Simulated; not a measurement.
Reactions of CH4Cl2OTi, SMILES `[CH3][Ti]([OH])([Cl])[Cl]`.

Isolated molecules relaxed with PBE0-D4/def2-TZVP; ΔE leaves out vibrations. CBS: MP2 limit from def2 TZ/QZ plus the TZ coupled-cluster correction, frozen cores. This one scheme is used for every species. DFT in def2-TZVPP. For Ti outer-core shells are correlated without core-valence functions, which leaves a few kJ/mol of doubt a bond. Scalar relativity is left out up to krypton. One conformer a species, not always the lowest.

```tsv
reaction	B2PLYP (eV)	MP2/CBS(def2) (eV)	ωB97M-V (eV)	CCSD(T)/CBS(def2) (eV)
`[CH3][Ti]([OH])([Cl])[Cl]` + NH₃ → `[NH2][Ti]([OH])([Cl])[Cl]` + CH₄	-1.15	-1.06	-1.04	-1.04
`[CH3][Ti]([OH])([Cl])[Cl]` + H₂O → `[OH][Ti]([OH])([Cl])[Cl]` + CH₄	-1.69	-1.50	-1.57	-1.49
`[CH3][Ti]([OH])([Cl])[Cl]` + H₂O → `[CH3][Ti]([OH])([OH])[Cl]` + HCl	0.29	0.40	0.26	0.32
`[CH3][Ti]([OH])([Cl])[Cl]` + H–F → `[OH][Ti]([F])([Cl])[Cl]` + CH₄	-2.10	-1.80	-1.99	-1.84
`[CH3][Ti]([OH])([Cl])[Cl]` + HCl → `[OH][Ti]([Cl])([Cl])[Cl]` + CH₄	-1.93	-1.85	-1.75	-1.75
`[CH3][Ti]([OH])([Cl])[Cl]` + H₂S → `[OH][Ti]([SH])([Cl])[Cl]` + CH₄	-1.39	-1.37	-1.19	-1.24
`[CH3][Ti]([OH])([Cl])[Cl]` + HCl → `[CH3][Ti]([Cl])([Cl])[Cl]` + H₂O	-0.23	-0.35	-0.18	-0.26
`[CH3][Ti]([OH])([Cl])[Cl]` + CH₃SH → `C[S][Ti]([OH])([Cl])[Cl]` + CH₄	-1.44	-1.48	-1.24	-1.33
```

Largest T1 diagnostic: 0.026, for `[OH][Ti]([SH])([Cl])[Cl]`, so its coupled-cluster energy is less sure.

Wall times of runs on species here (2 to 10 atoms): PBE0-D4/def2-TZVPP single point (16 runs), 0.15 to 4.4 s each on 2 to 4 threads, plus one NVIDIA H100 GPU for one of the runs; PBE0-D4/def2-TZVP vibrational analysis (15 runs), 0.8 s to 2.4 min each on 2 to 4 threads. They ran on various AMD EPYC, Arm Neoverse and Intel Xeon processors (where recorded). Some hosts and some GPUs were shared, and the program was a development build.
